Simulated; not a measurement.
Geometry optimisation, DFT PBE, scalar-relativistic, plane waves, PAW.

Input:

```yaml
crystal:
  lattice:
    - [7.67918, 0.0, 0.0]
    - [3.83959, 6.650365, 0.0]
    - [0.0, 0.0, 19.578765]
  atoms:
    - { symbol: H, position: [0.1666667, 0.1666667, 0.0510757] }
    - { symbol: H, position: [0.6666667, 0.1666667, 0.0510757] }
    - { symbol: H, position: [0.1666667, 0.6666667, 0.0510757] }
    - { symbol: H, position: [0.6666667, 0.6666667, 0.0510757] }
    - { symbol: Si, position: [0.1666667, 0.1666667, 0.1276894] }
    - { symbol: Si, position: [0.6666667, 0.1666667, 0.1276894] }
    - { symbol: Si, position: [0.1666667, 0.6666667, 0.1276894] }
    - { symbol: Si, position: [0.6666667, 0.6666667, 0.1276894] }
    - { symbol: Si, position: [-0.1666667, 0.3333333, 0.1677201] }
    - { symbol: Si, position: [0.3333333, 0.3333333, 0.1677201] }
    - { symbol: Si, position: [-0.1666667, 0.8333333, 0.1677201] }
    - { symbol: Si, position: [0.3333333, 0.8333333, 0.1677201] }
    - { symbol: Si, position: [-0.1666667, 0.3333333, 0.2878124] }
    - { symbol: Si, position: [0.3333333, 0.3333333, 0.2878124] }
    - { symbol: Si, position: [-0.1666667, 0.8333333, 0.2878124] }
    - { symbol: Si, position: [0.3333333, 0.8333333, 0.2878124] }
    - { symbol: Si, position: [0.0, 0.0, 0.3278432] }
    - { symbol: Si, position: [0.5, 0.0, 0.3278432] }
    - { symbol: Si, position: [0.0, 0.5, 0.3278432] }
    - { symbol: Si, position: [0.5, 0.5, 0.3278432] }
    - { symbol: Cl, position: [0.5, 0.0, 0.4381668] }
    - { symbol: Cl, position: [0.0, 0.5, 0.4381668] }
    - { symbol: Cl, position: [0.5, 0.5, 0.4381668] }
    - { symbol: "N", position: [0.6600402, 0.6661467, 0.5066083], spin: 1.0 }
    - { symbol: F, position: [0.7324788, 0.7969383, 0.5171044] }
    - { symbol: F, position: [0.4568149, 0.7385812, 0.5171044] }
    - { symbol: F, position: [0.7908269, 0.4629205, 0.5171044] }
magnetization:
  spin_polarized: true
basis:
  ecutwfc: 420.0
kpoints:
  mp_grid: { grid: [2, 2, 1] }
hamiltonian:
  xc: pbe
  pseudopotentials: { kind: paw, paw: { folder: soft_1 } }
scf:
  occupations: { method: gaussian, width: 0.02 }
  lower_state_search: "off"
relax:
  f_tol: 0.03
  max_steps: 60
  adjacent_minimum: "off"
  constraints: [{ sites: [0, 1, 2, 3, 4, 5, 6, 7] }]
```

Launched with:

```bash
$ dft run input.yaml --threads 4 --pin off --max-ram 10240MiB --backend cpu --events-out ev --progress --plain --runs-dir out
```

Question: Where does it end, and by what steps?

Answer: The forces met the threshold. The force dipped under the threshold on the way, but the program's further checks kept it going. Limits of this set-up: coarse k mesh, thin slab, slab without dipole correction, no dispersion correction for a molecule that may bind weakly. After 14 steps the energy has fallen by 5.488 eV; F25 moved furthest, 2.30 Å.

```
step  energy less start (eV)  largest force component (eV/Å)  accepted
   0                  0.0000                           7.206       yes
   1                 -3.3126                           2.098       yes
   2                 -4.5410                           1.900       yes
   3                 -4.9320                           0.995       yes
   4                 -5.1157                           0.239       yes
   5                 -5.2413                           0.200       yes
   6                 -5.3342                           0.114       yes
   7                 -5.3984                           0.074       yes
   8                 -5.4382                           0.147       yes
   9                 -5.4641                           0.084       yes
  10                 -5.4766                           0.098       yes
  11                 -5.4836                           0.065       yes
  12                 -5.4872                           0.032       yes
  13                 -5.4880                           0.012       yes
  14                 -5.4882                           0.009       yes
```

```xyz
27
Lattice="7.6792 0.0000 0.0000 3.8396 6.6504 0.0000 0.0000 0.0000 19.5788" Properties=species:S:1:pos:R:3
H 1.920 1.108 1.000
H 5.759 1.108 1.000
H 3.840 4.434 1.000
H 7.679 4.434 1.000
Si 1.920 1.108 2.500
Si 5.759 1.108 2.500
Si 3.840 4.434 2.500
Si 7.679 4.434 2.500
Si 0.000 2.220 3.265
Si 3.840 2.217 3.263
Si 1.917 5.541 3.265
Si 5.762 5.541 3.265
Si 0.000 2.212 5.630
Si 3.840 2.217 5.625
Si 1.923 5.544 5.630
Si 5.756 5.544 5.630
Si 0.000 0.000 6.357
Si 3.839 0.000 6.398
Si 1.920 3.325 6.398
Si 5.760 3.325 6.398
Cl 3.838 0.005 8.481
Cl 1.924 3.324 8.481
Cl 5.756 3.321 8.481
N 7.676 4.434 11.769
F 8.690 5.148 12.418
F 6.527 4.964 12.367
F 7.768 3.183 12.388
```

Run time: 3.7 min on 4 threads of Arm Neoverse V1 (shared host), peak memory 2.2 GiB.
